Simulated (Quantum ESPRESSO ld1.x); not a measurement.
Values are calculated unless marked as measured or tabulated.
ld1.x (Quantum ESPRESSO 7.5) input

```
 &input
    atom='Fm',
    iswitch=1,
    rel=0,
    dft='PZ',
    config='[Rn] 5f12 7s2',
    verbosity='high',
    prefix='ld1',
    max_out_wfc=37,
    file_charge='ld1.rho',
 /
```

Command: `OMP_NUM_THREADS=1 ld1.x < ld1.in > ld1.out`

Output (excerpt):

```
     Program LD1 v.7.5 starts

     --------------------------- All-electron run ----------------------------

     atomic number is100.00
     dft =PZ   lsd =0 sic =0 latt =0  beta=0.20 tr2=1.0E-14
     Exchange-correlation= PZ
                           (   1   1   0   0   0   0   0)
     mesh =2027 r(mesh) =  99.76624 a.u. xmin = -7.00 dx = 0.00800
     1 Ry =  13.60569312 eV

     n l     nl                  e(Ry)          e(Ha)          e(eV)
     1 0     1S 1( 2.00)   -8774.620808722   -4387.310404361-119384.7979941
     2 0     2S 1( 2.00)   -1547.637729822    -773.818864911 -21056.6840175
     2 1     2P 1( 6.00)   -1501.975685876    -750.987842938 -20435.4202602
     3 0     3S 1( 2.00)    -400.317581761    -200.158790881  -5446.5981692
     3 1     3P 1( 6.00)    -377.479308167    -188.739654084  -5135.8676272
     4 0     4S 1( 2.00)    -104.888124182     -52.444062091  -1427.0756299
     4 1     4P 1( 6.00)     -94.020592202     -47.010296101  -1279.2153247
     3 2     3D 1(10.00)    -334.664024220    -167.332012110  -4553.3360128
     5 0     5S 1( 2.00)     -22.668114539     -11.334057269   -308.4154101
     5 1     5P 1( 6.00)     -18.229405254      -9.114702627   -248.0236937
     4 2     4D 1(10.00)     -73.628682876     -36.814341438  -1001.7692643
     6 0     6S 1( 2.00)      -2.895441888      -1.447720944    -39.3944938
     5 2     5D 1(10.00)     -10.335632344      -5.167816172   -140.6234419
     4 3     4F 1(14.00)     -45.089865220     -22.544932610   -613.4788691
     6 1     6P 1( 6.00)      -1.705669197      -0.852834598    -23.2068117
     5 3     5F 1(12.00)      -1.037916588      -0.518958294    -14.1215746
     7 0     7S 1( 2.00)      -0.254757887      -0.127378944     -3.4661576

     final scf error:  4.8E-15 reached in  50 iterations

     Etot =  -62553.230166 Ry,  -31276.615083 Ha, -851080.053488 eV

     Ekin =   62537.368507 Ry,   31268.684254 Ha,  850864.244632 eV
     Encl = -148489.838093 Ry,  -74244.919047 Ha,-2020307.168980 eV
     Eh   =   24376.756796 Ry,   12188.378398 Ha,  331662.672296 eV
     Exc  =    -977.517376 Ry,    -488.758688 Ha,  -13299.801436 eV

     normalization and overlap integrals

     s(1S/1S) =  1.000000  <r> =   0.0151  <r2> =    0.0003  r(max) =   0.0101
     s(2S/2S) =  1.000000  <r> =   0.0631  <r2> =    0.0047  r(max) =   0.0541
     s(2P/2P) =  1.000000  <r> =   0.0531  <r2> =    0.0034  r(max) =   0.0419
     s(3S/3S) =  1.000000  <r> =   0.1560  <r2> =    0.0277  r(max) =   0.1459
     s(3P/3P) =  1.000000  <r> =   0.1476  <r2> =    0.0252  r(max) =   0.1368
     s(4S/4S) =  1.000000  <r> =   0.3282  <r2> =    0.1210  r(max) =   0.3144
     s(4P/4P) =  1.000000  <r> =   0.3261  <r2> =    0.1203  r(max) =   0.3094
     s(3D/3D) =  1.000000  <r> =   0.1274  <r2> =    0.0189  r(max) =   0.1059
     s(5S/5S) =  1.000000  <r> =   0.6620  <r2> =    0.4894  r(max) =   0.6305
     s(5P/5P) =  1.000000  <r> =   0.6852  <r2> =    0.5266  r(max) =   0.6459
     s(4D/4D) =  1.000000  <r> =   0.3193  <r2> =    0.1168  r(max) =   0.2973
     s(6S/6S) =  1.000000  <r> =   1.5220  <r2> =    2.5937  r(max) =   1.3700
     s(5D/5D) =  1.000000  <r> =   0.7473  <r2> =    0.6339  r(max) =   0.6831
     s(4F/4F) =  1.000000  <r> =   0.3005  <r2> =    0.1045  r(max) =   0.2473
     s(6P/6P) =  1.000000  <r> =   1.7316  <r2> =    3.3910  r(max) =   1.4961
     s(5F/5F) =  1.000000  <r> =   1.0252  <r2> =    1.2775  r(max) =   0.7952
     s(7S/7S) =  1.000000  <r> =   4.5485  <r2> =   23.4197  r(max) =   3.8761

     ------------------------ End of All-electron run ------------------------
```

Run on one thread of a shared host, so times are rough (Intel(R) Xeon(R) Processor @ 2.60GHz): 0.76 s of CPU time, 0.79 s wall, 50 iterations on 2027 mesh points.
